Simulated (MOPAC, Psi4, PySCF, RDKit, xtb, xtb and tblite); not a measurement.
Torsional profile of SMILES FC(F)(F)C[SiH2][Si](F)(F)F (C2H4F6Si2). Scanned: dihedral C2–C5–Si6–Si7; all other coordinates were relaxed at GFN2-xTB. Points at φ and −φ are mirror images.

Geometry of the scan point at 105° (Å):
```
14

F     -2.7370     0.9048     0.1597
C     -2.1118     0.0706    -0.6881
F     -2.4776    -1.1734    -0.3220
F     -2.6588     0.2830    -1.8947
C     -0.6244     0.2440    -0.6647
Si     0.0414    -0.2627     1.0684
Si     1.0653    -2.3007     0.9392
F      0.3408    -3.5385     1.6174
F      1.4068    -2.8485    -0.5149
F      2.4847    -2.3095     1.6537
H     -0.2106    -0.3598    -1.4727
H     -0.4174     1.2892    -0.8894
H     -1.0583    -0.2629     2.0365
H      1.0008     0.7877     1.4384
```

- GFN2-xTB (xtb and tblite)
- MMFF94 // GFN2-xTB (RDKit)
- B3LYP/def2-SVP // GFN2-xTB (Psi4)
- B3LYP-D3(BJ)/def2-SVP // GFN2-xTB (Psi4)
- PBE/def2-SVP // GFN2-xTB (Psi4)
- PBE-D3(BJ)/def2-SVP // GFN2-xTB (Psi4)
- UFF // GFN2-xTB (RDKit)
- PM6, restricted, heats of formation // GFN2-xTB (MOPAC)
- AM1, restricted, heats of formation // GFN2-xTB (MOPAC)
- GFN1-xTB // GFN2-xTB (xtb)
- RKS-B3LYP/6-31G* = restricted B3LYP/6-31G*, spherical d, density fitting // GFN2-xTB (PySCF 2.14.0)
- RHF/6-31G* = restricted Hartree-Fock/6-31G*, spherical d, density fitting // GFN2-xTB (PySCF 2.14.0)

Least-squares fit of E(φ) = a0 + Σ (a_n cos nφ + b_n sin nφ), n = 1 to 4, to the 24 scan points, in kcal/mol above the lowest point of each profile (levels whose profile four harmonics don't fit are not listed):

| method | a0 | a1 | b1 | a2 | b2 | a3 | b3 | a4 | b4 | rms of fit |
|---|---|---|---|---|---|---|---|---|---|---|
| GFN2-xTB | 1.31 | 0.78 | 0.00 | 0.11 | 0.00 | 0.61 | 0.00 | -0.03 | 0.00 | 0.04 |
| MMFF94 | 3.19 | -3.22 | 0.00 | 0.12 | 0.00 | 1.44 | 0.00 | -0.04 | 0.00 | 0.12 |
| B3LYP/def2-SVP | 1.16 | -0.65 | 0.00 | 0.04 | 0.00 | 0.81 | 0.00 | 0.09 | 0.00 | 0.08 |
| B3LYP-D3(BJ)/def2-SVP | 1.38 | -1.01 | 0.00 | 0.02 | 0.00 | 0.84 | 0.00 | 0.10 | 0.00 | 0.09 |
| PBE/def2-SVP | 1.16 | -0.72 | 0.00 | 0.01 | 0.00 | 0.80 | 0.00 | 0.10 | 0.00 | 0.09 |
| PBE-D3(BJ)/def2-SVP | 1.32 | -0.93 | 0.00 | 0.00 | 0.00 | 0.82 | 0.00 | 0.11 | 0.00 | 0.09 |
| UFF | 1.52 | 0.10 | 0.00 | -0.12 | 0.00 | 1.34 | 0.00 | 0.04 | 0.00 | 0.12 |
| PM6 | 1.03 | 0.60 | 0.00 | 0.07 | 0.00 | 0.49 | 0.00 | 0.00 | 0.00 | 0.06 |
| AM1 | 1.17 | 1.58 | 0.00 | 0.84 | 0.00 | 0.14 | 0.00 | -0.10 | 0.00 | 0.11 |
| GFN1-xTB | 0.82 | -0.15 | 0.00 | 0.06 | 0.00 | 0.79 | 0.00 | 0.07 | 0.00 | 0.11 |
| RKS-B3LYP/6-31G* | 1.12 | -0.74 | 0.00 | -0.14 | 0.00 | 0.73 | 0.00 | 0.12 | 0.00 | 0.10 |
| RHF/6-31G* | 1.04 | -0.52 | 0.00 | 0.04 | 0.00 | 0.75 | 0.00 | 0.06 | 0.00 | 0.09 |

MMFF94 has few fitted parameters for silicon.
